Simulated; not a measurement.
Species: Am3+. Configuration: [Xe] 4f14 5d10 5f6 6s1 6p6 7s1 (not the ground configuration). Method: scalar-relativistic Kohn-Sham, XLYP, spin-polarised, spherical densities, point nucleus; open shells are filled with parallel spins first (spin-orbit coupling, left out, can overturn this in heavy ions); computed with a radial shooting solver on a logarithmic mesh with Libxc functionals.

Normalised radial functions P(r) = r R(r), r in bohr:

r,5d up,6s down
0.001823,0.0002,0.1057
0.002139,0.0002,0.1138
0.002491,0.0003,0.1211
0.002923,0.0005,0.1282
0.003403,0.0008,0.1337
0.003961,0.0012,0.1377
0.004649,0.0018,0.1394
0.005412,0.0026,0.1379
0.006351,0.0040,0.1321
0.007393,0.0059,0.1217
0.008607,0.0087,0.1056
0.0101,0.0130,0.0816
0.01176,0.0190,0.0517
0.0138,0.0280,0.0128
0.01606,0.0402,-0.0301
0.0187,0.0570,-0.0768
0.02195,0.0813,-0.1260
0.02555,0.1123,-0.1676
0.02998,0.1547,-0.1983
0.0349,0.2052,-0.2071
0.04096,0.2688,-0.1871
0.04768,0.3366,-0.1353
0.05551,0.4060,-0.0522
0.06514,0.4702,0.0595
0.07583,0.5081,0.1698
0.08899,0.5044,0.2604
0.1036,0.4408,0.2909
0.1206,0.3062,0.2434
0.1415,0.0882,0.1048
0.1648,-0.1700,-0.0848
0.1934,-0.4467,-0.2830
0.2251,-0.6494,-0.3946
0.2642,-0.7261,-0.3641
0.3075,-0.6208,-0.1782
0.358,-0.3357,0.1116
0.4201,0.1087,0.4148
0.4891,0.5759,0.5746
0.574,0.9975,0.5132
0.6682,1.2395,0.2309
0.7779,1.2864,-0.1877
0.9128,1.1479,-0.6315
1.063,0.9052,-0.9296
1.247,0.6183,-1.0426
1.452,0.3790,-0.9676
1.69,0.2036,-0.7737
1.983,0.0907,-0.5252
2.309,0.0357,-0.3141
2.71,0.0110,-0.1555
3.154,0.0029,-0.0675
3.702,0.0006,-0.0230
4.309,0.0001,-0.0066
5.017,0.0000,-0.0015
5.887,0.0000,-0.0002
6.854,0.0000,0.0000
8.043,0.0000,0.0000
9.363,0.0000,0.0000

5d up: eigenvalue -146.55 eV, 2 radial nodes at r = 0.149, 0.405 bohr, <r> = 0.823 bohr, 90 % of the charge inside 1.19 bohr. 6s down (empty): eigenvalue -80.074 eV, 5 radial nodes at r = 0.0145, 0.0600, 0.154, 0.339, 0.729 bohr, <r> = 1.36 bohr, 90 % of the charge inside 1.93 bohr.

Timing: the run behind this took 0.41 s on one thread (processor not recorded).
